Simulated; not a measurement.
`CS[SiH2][SiH2]N` + H₂ → `N[SiH2][SiH3]` + CH₃SH  (hydrogenolysis of the Si–S bond)

Computed with an electronic-structure code on PBE0-D4/def2-TZVP structures; ΔE is electronic, products minus reactants. CCSD(T)/CBS adds triple-zeta CCSD(T) − MP2 to the extrapolated MP2 energy (def2 sets, frozen cores). This one scheme is used for every species. Functionals use def2-TZVPP. B3LYP here is the variant with VWN-RPA as its local correlation; programs differ in this. One conformer a species, not always the lowest.

`CS[SiH2][SiH2]N`:

Cartesian coordinates in Å:
```
C 0.305 -0.689 -2.073
S 1.713 -0.101 -1.087
Si 0.732 1.414 0.066
Si -0.938 0.370 1.339
N -0.219 -1.109 1.829
H 0.680 -1.486 -2.714
H -0.486 -1.089 -1.438
H -0.093 0.110 -2.699
H 0.182 2.476 -0.824
H 1.806 1.997 0.913
H -1.332 1.184 2.522
H -2.179 0.227 0.513
H 0.523 -1.502 1.272
H -0.696 -1.801 2.381
```

H₂:

```xyz
2

H     0.365    0.008    0.075
H    -0.365   -0.008   -0.075
```

`N[SiH2][SiH3]`:

```xyz
10

N     0.623   -1.489    0.772
Si    0.624    0.224    0.578
Si   -0.894    0.787   -1.112
H    -0.251   -1.976    0.886
H     1.348   -1.929    1.318
H     2.006    0.629    0.201
H     0.271    1.013    1.801
H    -2.236    0.213   -0.805
H    -0.457    0.262   -2.433
H    -1.035    2.266   -1.207
```

CH₃SH:

```xyz
6

C    -0.238    0.398    0.162
S     0.376   -1.298    0.258
H     0.578    1.116    0.095
H    -0.782    0.577    1.090
H    -0.926    0.527   -0.672
H     0.992   -1.319   -0.933
```

Is it downhill or uphill in electronic energy at CCSD(T)/CBS, and by how much? (An estimate is asked.)

The program gave: Uphill: ΔE = +10.0 kcal/mol.

What do these levels give: r2SCAN-D4, B3LYP-D4, ωB97X-V, B2PLYP, PBE, r2SCAN, PBE0, MP2/def2-TZVPP, CCSD/def2-TZVPP, HF/def2-QZVPP, HF/CBS(def2), CCSD/CBS(def2)? (Best estimate.)

Computed: r2SCAN-D4 10.7, B3LYP-D4 9.7, ωB97X-V 8.6, B2PLYP 7.2, PBE 8.2, r2SCAN 9.9, PBE0 7.6, MP2/def2-TZVPP 11.2, CCSD/def2-TZVPP 6.6, HF/def2-QZVPP 1.3, HF/CBS(def2) 1.3, CCSD/CBS(def2) 8.3 kcal/mol.

Largest T1 diagnostic among the species: 0.011.

The D4 term adds +4.7 kcal/mol with B3LYP and +2.7 kcal/mol with PBE0; it sums over pairs of atoms, weighted by their polarisabilities, and B3LYP, whose exchange is more repulsive, gets the larger term. In def2-TZVPP, CCSD(T) changes the Hartree–Fock value by +6.9 kcal/mol (the triples alone add +1.7 kcal/mol) and MP2 changes it by +9.7 kcal/mol.

Wall-clock times of runs on species here (2 to 14 atoms): PBE0-D4/def2-TZVPP single point (4 runs), 0.05 to 7.5 s each on 2 to 4 threads, plus one NVIDIA H100 GPU for one of the runs; wB97X-V/def2-TZVPP single point (4 runs), 0.15 to 15 s each on 2 to 4 threads, plus one NVIDIA H100 GPU for one of the runs; CCSD(T)/def2-TZVPP single point (4 runs), 0.1 to 9 s each on 2 to 4 threads, plus one NVIDIA H100 GPU for 2 of the runs; PBE0-D4/def2-TZVP relaxation (4 runs), 0.15 to 92 s each on 2 to 4 threads, plus one NVIDIA H100 GPU for one of the runs. They ran on AMD EPYC 7R13 or Intel Xeon 6975P-C (where recorded). Some hosts and some GPUs were shared, and the program was a development build.
